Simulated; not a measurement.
Cost and result for the atomization energy of `O[SiH2]/C=C\[SiH2]O` (14 atoms, 13 bonds).

| atom | x (Å) | y (Å) | z (Å) |
| --- | --- | --- | --- |
| O1 | -0.9350 | 1.8115 | 0.2567 |
| Si2 | -1.7374 | 0.3534 | 0.1471 |
| C3 | -0.6730 | -1.0984 | 0.6278 |
| C4 | 0.6248 | -1.2940 | 0.3604 |
| Si5 | 1.8061 | -0.2297 | -0.6240 |
| O6 | 1.0788 | 0.9770 | -1.4554 |
| H7 | -0.7729 | 2.1496 | 1.1392 |
| H8 | -2.9052 | 0.3705 | 1.0698 |
| H9 | -2.1993 | 0.2821 | -1.2574 |
| H10 | -1.1877 | -1.8642 | 1.2131 |
| H11 | 1.0800 | -2.2073 | 0.7556 |
| H12 | 2.4807 | -1.0958 | -1.6222 |
| H13 | 2.8330 | 0.2770 | 0.3335 |
| H14 | 0.5070 | 1.5682 | -0.9444 |

Total charge 0; spin multiplicity 1. All single points use the PBE0-D4/def2-TZVP geometry. It is one conformer, not always the lowest. Program: an electronic-structure code. All runs use 2 threads of an AMD EPYC 7R13 on a shared host and a share of an NVIDIA H100 80 GB. Times are those of one run each, without the atoms' runs, and a repeat can differ threefold. Electronic energies, without spin–orbit coupling; frozen cores. CCSD(T)/CBS adds CCSD(T) − MP2 in def2-TZVPP to the MP2 limit, and its time is that of the two runs behind it. T1 = 0.012; the RHF reference is unstable towards UHF. B3LYP takes the VWN-RPA correlation (the form of Gaussian; ORCA's B3LYP/G).

CCSD(T)/CBS is a level of theory with its own doubt, some kJ/mol a heavy atom from the limit and from the frozen cores, so smaller differences don't rank the functionals.

```json
{"level": "PBE-D4/def2-TZVPP (with forces)", "functions": "320", "wall time": "17 s", "atomization (kJ/mol)": "5333.9", "difference from CCSD(T)/CBS": "34.8", "per bond": "2.7"}
{"level": "CCSD(T)/def2-TZVPP", "functions": "320", "wall time": "21 s", "atomization (kJ/mol)": "5153.0", "difference from CCSD(T)/CBS": "-146.1", "per bond": "-11.2"}
{"level": "MP2/def2-QZVPP", "functions": "608", "wall time": "21 s", "atomization (kJ/mol)": "5324.9", "difference from CCSD(T)/CBS": "25.8", "per bond": "2.0"}
{"level": "ωB97M-V/def2-TZVPP (with forces)", "functions": "320", "wall time": "24 s", "atomization (kJ/mol)": "5296.4", "difference from CCSD(T)/CBS": "-2.7", "per bond": "-0.2"}
{"level": "r2SCAN-D4/def2-TZVPP (with forces)", "functions": "320", "wall time": "30 s", "atomization (kJ/mol)": "5287.9", "difference from CCSD(T)/CBS": "-11.2", "per bond": "-0.9"}
{"level": "ωB97X-V/def2-TZVPP", "functions": "320", "wall time": "30 s", "atomization (kJ/mol)": "5295.8", "difference from CCSD(T)/CBS": "-3.3", "per bond": "-0.3"}
{"level": "B3LYP-D4/def2-TZVPP (with forces)", "functions": "320", "wall time": "33 s", "atomization (kJ/mol)": "5275.1", "difference from CCSD(T)/CBS": "-24.0", "per bond": "-1.8"}
{"level": "CCSD(T)/CBS(def2)", "functions": "–", "wall time": "41 s", "atomization (kJ/mol)": "5299.1", "difference from CCSD(T)/CBS": "0.0", "per bond": "0.0"}
{"level": "PBE0-D4/def2-TZVPP", "functions": "320", "wall time": "51 s", "atomization (kJ/mol)": "5248.4", "difference from CCSD(T)/CBS": "-50.7", "per bond": "-3.9"}
{"level": "B2PLYP/def2-TZVPP", "functions": "320", "wall time": "55 s", "atomization (kJ/mol)": "5221.4", "difference from CCSD(T)/CBS": "-77.7", "per bond": "-6.0"}
```

The D4 term adds +57.2 kJ/mol with B3LYP and +30.4 kJ/mol with PBE0; it sums over pairs of atoms, weighted by their polarisabilities, and B3LYP, whose exchange is more repulsive, gets the larger term. In def2-TZVPP, CCSD(T) changes the Hartree–Fock value by +1285.8 kJ/mol (the triples alone add +75.9 kJ/mol) and MP2 changes it by +1370.5 kJ/mol; breaking electron pairs costs correlation energy, which Hartree–Fock lacks. From PBE to PBE0 (25 % exact exchange), in def2-TZVPP and without D4, the atomization energy moves by −80.4 kJ/mol: exact exchange takes away binding that semilocal exchange gives to molecules.
